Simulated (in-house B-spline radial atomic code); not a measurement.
Response and correlation of the seaborgium ion Sg⁶⁺

Closed shell [Rn] 5f14. Computed with a B-spline radial code for spherical atoms: Dirac-Hartree-Fock, relativistic RPA (time-dependent Dirac-Hartree-Fock) for the response and second-order many-body perturbation theory for correlation, no-pair Dirac-Coulomb Hamiltonian, finite nucleus.

| multipole (bohr³, bohr⁵, bohr⁷) | uncoupled | coupled RPA |
| --- | --- | --- |
| dipole | 4.1151 | 3.0458 |
| quadrupole | 3.5935 | 4.0235 |
| octupole | 14.945 | ? |

What is the coupled octupole polarisability?

18.416 atomic units, +23 % against the uncoupled value.

Which subshells carry the dipole polarisability?

6p3/2 61.0 %, 5f7/2 18.1 %, 5f5/2 11.5 %.

What does the dipole shielding factor come to?

The dipole shielding factor is 0.947, against the exact N/Z = 100/106 = 0.943 of the non-relativistic theorem.

Dipole polarisability at imaginary frequency:

| u (Eh) | α(iu) (bohr³) |
| --- | --- |
| 0 | 3.046 |
| 0.926 | 2.532 |
| 2.78 | 1.288 |
| 5.56 | 0.6058 |
| 9.26 | 0.3012 |
| 18.5 | 0.1024 |
| 37 | 0.03344 |
| 92.6 | 0.007284 |

What dispersion coefficients follow for two such ions (the dispersion part alone)?

C6 = (3/π)∫α(iu)²du = 16.63 hartree·bohr⁶ and C8 = 124.4 hartree·bohr⁸.

Lowest J = 1 odd-parity excitations:

```
energy (eV)  oscillator strength  leading channel  weight
     33.698              0.00677     6p3/2 → d3/2   0.425
     35.684               0.0132     5f7/2 → d5/2   0.487
     36.956             0.000765     5f5/2 → d3/2   0.744
     38.745              0.00771     5f5/2 → d5/2   0.922
      42.63                0.653     6p3/2 → s1/2   0.465
     44.557                 3.93     6p3/2 → s1/2   0.566
     66.308                 1.72     6p1/2 → d3/2   0.917
     70.096               0.0517     5f7/2 → d5/2   0.595
```

Second-order correlation energy by the highest angular momentum of the excited pair (hartree): s -0.05277, p -0.3608, d -1.034, f -1.804, g -2.663, h -0.8857, i -0.4136, k -0.2046.

What is the second-order correlation energy at the partial-wave limit?

The listed waves sum to -7.4187 hartree; extrapolating the increments as (l + 1/2)⁻⁴ gives -7.8369 hartree, -2.13 eV per electron.

Time and hardware: the run behind this took 31 s of wall time on one thread (processor not recorded).
